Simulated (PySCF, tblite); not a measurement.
Isomers of C6H16N2Si, one GFN2-xTB conformer each. Single-point energies are computed at PBE0/pcSseg-1 (PySCF, gas phase, no added dispersion term), electronic only.

```csv
SMILES,GFN2-xTB relative energy (kcal/mol)
C=CCN(CC)N(C)[SiH3],28.4
CN1CCCN1[SiH](C)C,10.5
CCN([SiH3])/N=C\C(C)C,9.7
C=CCNN(C)[SiH](C)C,44.7
C/C=N\N([SiH3])CCCC,10.9
[SiH3]NNC1CCCCC1,0.0
```

Conformers: `[CH2:1]=[CH:2][CH2:3][N:4]([CH2:5][CH3:6])[N:7]([CH3:8])[SiH3:9]` with C1–C2–C3–N4 -131°, C2–C3–N4–C5 -174°, C3–N4–C5–C6 172°, C3–N4–N7–C8 57°; `[CH3:1][N:2]1[CH2:3][CH2:4][CH2:5][N:6]1[SiH:7]([CH3:8])[CH3:9]` with C5–N6–Si7–C8 -54°, C1–N2–C3–C4 -85°, N2–C3–C4–C5 -21°, C3–C4–C5–N6 0°, C4–C5–N6–Si7 -121°; `[CH3:1][CH2:2][N:3]([SiH3:4])/[N:5]=[CH:6]\[CH:7]([CH3:8])[CH3:9]` with C1–C2–N3–Si4 -83°, C2–N3–N5–C6 -171°, N5–C6–C7–C8 -103°; `[CH2:1]=[CH:2][CH2:3][NH:4][N:5]([CH3:6])[SiH:7]([CH3:8])[CH3:9]` with C1–C2–C3–N4 127°, C2–C3–N4–N5 175°, C3–N4–N5–C6 91°, N4–N5–Si7–C8 -158°; `[CH3:1]/[CH:2]=[N:3]\[N:4]([SiH3:5])[CH2:6][CH2:7][CH2:8][CH3:9]` with C2–N3–N4–Si5 -6°, N3–N4–C6–C7 -89°, N4–C6–C7–C8 -178°, C6–C7–C8–C9 -179°; `[SiH3:1][NH:2][NH:3][CH:4]1[CH2:5][CH2:6][CH2:7][CH2:8][CH2:9]1` with Si1–N2–N3–C4 -57°, N2–N3–C4–C5 -66°, N3–C4–C5–C6 -176°, C4–C5–C6–C7 58°, C5–C6–C7–C8 -58°, C6–C7–C8–C9 57°.

Q: What does PBE0/pcSseg-1 give for the same structures?

A: 
```
               SMILES  PBE0/pcSseg-1 E (Eh)  PBE0/pcSseg-1 (kcal/mol)  GFN2-xTB (kcal/mol)  point group
    CN1CCCN1[SiH](C)C            -636.66922                       0.0                 10.5           C1
     [SiH3]NNC1CCCCC1            -636.65625                       8.1                  0.0           C1
   C=CCNN(C)[SiH](C)C            -636.63459                      21.7                 44.7           C1
CCN([SiH3])/N=C\C(C)C            -636.62920                      25.1                  9.7           C1
  C/C=N\N([SiH3])CCCC            -636.62866                      25.5                 10.9           C1
  C=CCN(CC)N(C)[SiH3]            -636.60308                      41.5                 28.4           C1
```

GFN2-xTB puts [SiH3]NNC1CCCCC1 lowest instead; measured from each level's own lowest isomer, the values differ by up to 23.0 kcal/mol (C=CCNN(C)[SiH](C)C: 44.7 against 21.7). As drawn, the lowest has an Si–C bond, which the highest lacks; the highest has a C=C bond outside aromatic rings, which the lowest lacks. Neighbours under 2.5 kcal/mol apart (CCN([SiH3])/N=C\C(C)C and C/C=N\N([SiH3])CCCC) can change places with a better method, another conformer or zero-point energy.

Q: Which frontier levels, dipoles and rotational constants go with these structures?

A: 
| SMILES | HOMO (eV, PBE0/pcSseg-1) | LUMO (eV) | dipole (D) | A, B, C (MHz) |
| --- | --- | --- | --- | --- |
| CN1CCCN1[SiH](C)C | -5.99 | 1.16 | 1.49 | 2097, 1034, 835.5 |
| [SiH3]NNC1CCCCC1 | -6.44 | 0.62 | 0.94 | 2831, 692.5, 640.2 |
| C=CCNN(C)[SiH](C)C | -5.99 | 0.22 | 0.65 | 2524, 678.3, 576.2 |
| CCN([SiH3])/N=C\C(C)C | -6.10 | 0.47 | 1.09 | 2203, 752.6, 666.1 |
| C/C=N\N([SiH3])CCCC | -6.06 | 0.41 | 1.04 | 2307, 612.3, 542.1 |
| C=CCN(CC)N(C)[SiH3] | -6.36 | 0.21 | 1.36 | 1615, 1090, 833.0 |

Q: What happens when harmonic zero-point energies from GFN2-xTB frequencies are added?

A: 
```tsv
SMILES	ZPE (kcal/mol)	electronic (kcal/mol)	with ZPE (kcal/mol)
CN1CCCN1[SiH](C)C	134.5	0.0	0.0
[SiH3]NNC1CCCCC1	134.5	8.1	8.1
C=CCNN(C)[SiH](C)C	132.4	21.7	19.6
CCN([SiH3])/N=C\C(C)C	131.6	25.1	22.2
C/C=N\N([SiH3])CCCC	131.7	25.5	22.7
C=CCN(CC)N(C)[SiH3]	130.2	41.5	37.2
```

The zero-point energies span 4.3 kcal/mol. The order is unchanged.

Wall times with 25 atoms in the input, where recorded: PBE0/pcSseg-1 NMR shielding in PySCF (6 runs), 51 s to 3.8 min each. They ran on one thread of Arm Neoverse V1 or Intel Xeon 6975P-C (where recorded). Some hosts were shared with other jobs.
